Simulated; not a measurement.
Task: The mean radii <r> (bohr) of the occupied orbitals of an atom or ion are listed with their occupations. All-electron calculation, scalar-relativistic Kohn-Sham, r2SCAN, spin-polarised, spherical densities, finite nucleus; meta-GGA in the generalised Kohn-Sham scheme; Fermi nuclear charge, rms radius of each element as measured or else 0.836 A^(1/3) + 0.57 fm. Program: a radial shooting solver on a logarithmic mesh with Libxc functionals.

| orbital | occ. | <r> |
|---|---|---|
| 1s down | 1 | 0.01161 |
| 1s up | 1 | 0.01161 |
| 2s up | 1 | 0.04869 |
| 2s down | 1 | 0.04868 |
| 2p up | 3 | 0.04691 |
| 2p down | 3 | 0.04691 |
| 3s up | 1 | 0.1260 |
| 3s down | 1 | 0.1260 |
| 3p up | 3 | 0.1328 |
| 3p down | 3 | 0.1328 |
| 3d up | 5 | 0.1216 |
| 3d down | 5 | 0.1216 |
| 4s up | 1 | 0.2699 |
| 4s down | 1 | 0.2700 |
| 4p up | 3 | 0.2953 |
| 4p down | 3 | 0.2953 |
| 4d up | 5 | 0.3050 |
| 4d down | 5 | 0.3050 |
| 4f up | 7 | 0.2938 |
| 4f down | 7 | 0.2938 |
| 5s up | 1 | 0.5448 |
| 5s down | 1 | 0.5425 |
| 5p up | 3 | 0.6143 |
| 5p down | 3 | 0.6121 |
| 5d up | 5 | 0.6908 |
| 5d down | 5 | 0.6894 |
| 6s up | 1 | 1.046 |
| 6s down | 1 | 1.054 |
| 5f up | 7 | 0.8168 |

Name the element and its charge. Open shells, if any, are filled with parallel spins first.

Result: Z = 102, nobelium, charge +15: No15+ in [Hg] 5f7. The 1s radius gives Z: for a bare nucleus <r> = (2 gamma + 1)/(2Z) with gamma = sqrt(1 - (Z/c)^2), 0.01145 bohr for Z = 102, and screening makes it slightly larger (0.01161 here). The occupations add up to 87, and the charge is Z minus that.

Cost: the calculation behind this needed 0.3 s (wall time) on one thread (processor not recorded).
